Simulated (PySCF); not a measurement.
Isomers of C7H12OSSi.

All values: PBE0/pcSseg-1 (PySCF) at GFN2-xTB geometries, gas phase, one conformer each.

**Question.** Rank by the highest IAO charge on any atom, lowest value first.
A. `[CH3:1][CH2:2][C:3]1=[C:4]([S:5][CH3:6])[SiH2:7][CH:8]=[CH:9][O:10]1` with C1–C2–C3–C4 86°, C3–C4–S5–C6 150°
B. `[CH2:1]=[CH:2][Si:3]1([S:4][CH2:5][C:6]([CH3:7])=[O:8])[CH2:9][CH2:10]1` with C1–C2–Si3–S4 -10°, C2–Si3–S4–C5 -64°, Si3–S4–C5–C6 -47°, S4–C5–C6–C7 -114°
C. `[CH3:1][C:2]#[C:3][C:4](=[O:5])[CH2:6][SiH2:7][S:8][CH2:9][CH3:10]` with C3–C4–C6–Si7 -122°, C4–C6–Si7–S8 173°, C6–Si7–S8–C9 165°, Si7–S8–C9–C10 71°
D. `[CH2:1]=[C:2]([CH3:3])/[CH:4]=[CH:5]/[Si@H:6]1[O:7][CH2:8][CH2:9][S:10]1` with C1–C2–C4–C5 -178°, C4–C5–Si6–O7 9°, C5–Si6–O7–C8 113°, Si6–O7–C8–C9 30°, O7–C8–C9–S10 -44°, C8–C9–S10–Si6 34°
E. `[CH2:1]=[C:2]([CH3:3])[C@@H:4]1[CH2:5][S:6][Si@@H:7]([OH:8])[C:9]1=[CH2:10]` with C1–C2–C4–C5 21°, S6–Si7–O8–H 41°, C2–C4–C5–S6 -80°, C4–C5–S6–Si7 -19°, C5–S6–Si7–O8 -126°, S6–Si7–C9–C10 -151°
F. `[CH2:1]=[C:2]([SiH2:3][O:4][C:5]([CH3:6])=[S:7])[CH:8]1[CH2:9][CH2:10]1` with C1–C2–Si3–O4 -3°, C2–Si3–O4–C5 -179°, Si3–O4–C5–C6 179°, C1–C2–C8–C9 -28°

**Answer.** C (+0.709 e), A (+0.756 e), B (+0.895 e), F (+0.965 e), E (+1.048 e), D (+1.065 e).

**Question.** Rank by the highest Hirshfeld charge on any atom, lowest value first.
A. `[CH3:1][Si:2]([CH3:3])([CH3:4])[O:5][c:6]1[cH:7][cH:8][s:9][cH:10]1` with Si2–O5–C6–C7 0°
B. `[CH3:1][CH2:2][C:3]1=[C:4]([S:5][CH3:6])[SiH2:7][CH:8]=[CH:9][O:10]1` with C1–C2–C3–C4 86°, C3–C4–S5–C6 150°
C. `[CH:1](=[CH:2]\[Si@H:3]1[O:4][CH2:5][CH2:6][S:7]1)/[CH:8]1[CH2:9][CH2:10]1` with C1–C2–Si3–O4 131°, C2–C1–C8–C9 -146°, C2–Si3–O4–C5 115°, Si3–O4–C5–C6 28°, O4–C5–C6–S7 -44°, C5–C6–S7–Si3 35°
D. `[CH3:1][C:2]#[C:3][C:4](=[O:5])[CH2:6][SiH2:7][S:8][CH2:9][CH3:10]` with C3–C4–C6–Si7 -122°, C4–C6–Si7–S8 173°, C6–Si7–S8–C9 165°, Si7–S8–C9–C10 71°

**Answer.** B (+0.305 e), D (+0.315 e), C (+0.381 e), A (+0.468 e).

**Question.** Rank by dipole moment, lowest first.
A. `[CH2:1]=[CH:2][Si:3]1([S:4][CH2:5][C:6]([CH3:7])=[O:8])[CH2:9][CH2:10]1` with C1–C2–Si3–S4 -10°, C2–Si3–S4–C5 -64°, Si3–S4–C5–C6 -47°, S4–C5–C6–C7 -114°
B. `[CH2:1]=[CH:2][CH2:3][C@@H:4]1[CH2:5][S:6][Si@H:7]([OH:8])[C:9]1=[CH2:10]` with C1–C2–C3–C4 116°, C2–C3–C4–C5 -66°, S6–Si7–O8–H -38°, C3–C4–C5–S6 -72°, C4–C5–S6–Si7 -39°, C5–S6–Si7–O8 140°, S6–Si7–C9–C10 -175°
C. `[CH2:1]=[C:2]([SiH2:3][O:4][C:5]([CH3:6])=[S:7])[CH:8]1[CH2:9][CH2:10]1` with C1–C2–Si3–O4 -3°, C2–Si3–O4–C5 -179°, Si3–O4–C5–C6 179°, C1–C2–C8–C9 -28°
D. `[CH2:1]=[C:2]([CH3:3])/[CH:4]=[CH:5]/[Si@H:6]1[O:7][CH2:8][CH2:9][S:10]1` with C1–C2–C4–C5 -178°, C4–C5–Si6–O7 9°, C5–Si6–O7–C8 113°, Si6–O7–C8–C9 30°, O7–C8–C9–S10 -44°, C8–C9–S10–Si6 34°
E. `[CH3:1][CH2:2][C:3]1=[C:4]([S:5][CH3:6])[SiH2:7][CH:8]=[CH:9][O:10]1` with C1–C2–C3–C4 86°, C3–C4–S5–C6 150°
F. `[CH3:1][Si:2]([CH3:3])([CH3:4])[O:5][c:6]1[cH:7][cH:8][s:9][cH:10]1` with Si2–O5–C6–C7 0°

**Answer.** E (0.82 D), D (1.29 D), F (1.66 D), B (2.40 D), C (2.62 D), A (3.45 D).

All values together:

```
                       SMILES  μ (D)  HOMO (eV)  LUMO (eV)  lowest IAO charge (e)  highest IAO charge (e)  lowest Hirshfeld charge (e)  highest Hirshfeld charge (e)
      C=C([SiH2]OC(C)=S)C1CC1   2.62      -6.61      -1.38             -0.533 (O)             +0.965 (Si)                   -0.157 (S)                   +0.375 (Si)
      C=C(C)/C=C/[Si@H]1OCCS1   1.29      -6.70      -1.28             -0.647 (O)             +1.065 (Si)                   -0.230 (O)                   +0.387 (Si)
     C(=C\[Si@H]1OCCS1)/C1CC1   1.41      -6.68      -0.51             -0.646 (O)             +1.057 (Si)                   -0.236 (O)                   +0.381 (Si)
C=C(C)[C@@H]1CS[Si@@H](O)C1=C   2.71      -6.71      -0.71             -0.778 (O)             +1.048 (Si)                   -0.302 (O)                   +0.378 (Si)
          C[Si](C)(C)Oc1ccsc1   1.66      -6.30      -0.29             -0.742 (C)             +1.272 (Si)                   -0.220 (C)                   +0.468 (Si)
        C=C[Si]1(SCC(C)=O)CC1   3.45      -5.84      -1.43             -0.549 (C)             +0.895 (Si)                   -0.188 (C)                   +0.308 (Si)
        CCC1=C(SC)[SiH2]C=CO1   0.82      -5.89      -0.33             -0.521 (C)             +0.756 (Si)                   -0.184 (C)                   +0.305 (Si)
          CC#CC(=O)C[SiH2]SCC   2.70      -6.81      -1.59             -0.585 (C)             +0.709 (Si)                   -0.231 (O)                   +0.315 (Si)
   C=CC[C@@H]1CS[Si@H](O)C1=C   2.40      -6.87      -0.74             -0.779 (O)             +1.043 (Si)                   -0.304 (O)                   +0.382 (Si)
```

Conformers: `[CH2:1]=[C:2]([SiH2:3][O:4][C:5]([CH3:6])=[S:7])[CH:8]1[CH2:9][CH2:10]1` with C1–C2–Si3–O4 -3°, C2–Si3–O4–C5 -179°, Si3–O4–C5–C6 179°, C1–C2–C8–C9 -28°; `[CH2:1]=[C:2]([CH3:3])/[CH:4]=[CH:5]/[Si@H:6]1[O:7][CH2:8][CH2:9][S:10]1` with C1–C2–C4–C5 -178°, C4–C5–Si6–O7 9°, C5–Si6–O7–C8 113°, Si6–O7–C8–C9 30°, O7–C8–C9–S10 -44°, C8–C9–S10–Si6 34°; `[CH:1](=[CH:2]\[Si@H:3]1[O:4][CH2:5][CH2:6][S:7]1)/[CH:8]1[CH2:9][CH2:10]1` with C1–C2–Si3–O4 131°, C2–C1–C8–C9 -146°, C2–Si3–O4–C5 115°, Si3–O4–C5–C6 28°, O4–C5–C6–S7 -44°, C5–C6–S7–Si3 35°; `[CH2:1]=[C:2]([CH3:3])[C@@H:4]1[CH2:5][S:6][Si@@H:7]([OH:8])[C:9]1=[CH2:10]` with C1–C2–C4–C5 21°, S6–Si7–O8–H 41°, C2–C4–C5–S6 -80°, C4–C5–S6–Si7 -19°, C5–S6–Si7–O8 -126°, S6–Si7–C9–C10 -151°; `[CH3:1][Si:2]([CH3:3])([CH3:4])[O:5][c:6]1[cH:7][cH:8][s:9][cH:10]1` with Si2–O5–C6–C7 0°; `[CH2:1]=[CH:2][Si:3]1([S:4][CH2:5][C:6]([CH3:7])=[O:8])[CH2:9][CH2:10]1` with C1–C2–Si3–S4 -10°, C2–Si3–S4–C5 -64°, Si3–S4–C5–C6 -47°, S4–C5–C6–C7 -114°; `[CH3:1][CH2:2][C:3]1=[C:4]([S:5][CH3:6])[SiH2:7][CH:8]=[CH:9][O:10]1` with C1–C2–C3–C4 86°, C3–C4–S5–C6 150°; `[CH3:1][C:2]#[C:3][C:4](=[O:5])[CH2:6][SiH2:7][S:8][CH2:9][CH3:10]` with C3–C4–C6–Si7 -122°, C4–C6–Si7–S8 173°, C6–Si7–S8–C9 165°, Si7–S8–C9–C10 71°; `[CH2:1]=[CH:2][CH2:3][C@@H:4]1[CH2:5][S:6][Si@H:7]([OH:8])[C:9]1=[CH2:10]` with C1–C2–C3–C4 116°, C2–C3–C4–C5 -66°, S6–Si7–O8–H -38°, C3–C4–C5–S6 -72°, C4–C5–S6–Si7 -39°, C5–S6–Si7–O8 140°, S6–Si7–C9–C10 -175°.

Cost: 9 timed runs behind this (PBE0/pcSseg-1 NMR shielding; inputs of 22 atoms) needed 49 s to 3.3 min of wall time each (median 2.2 min), on one thread of various Arm Neoverse and Intel Xeon processors (where recorded). Some hosts were shared with other jobs.
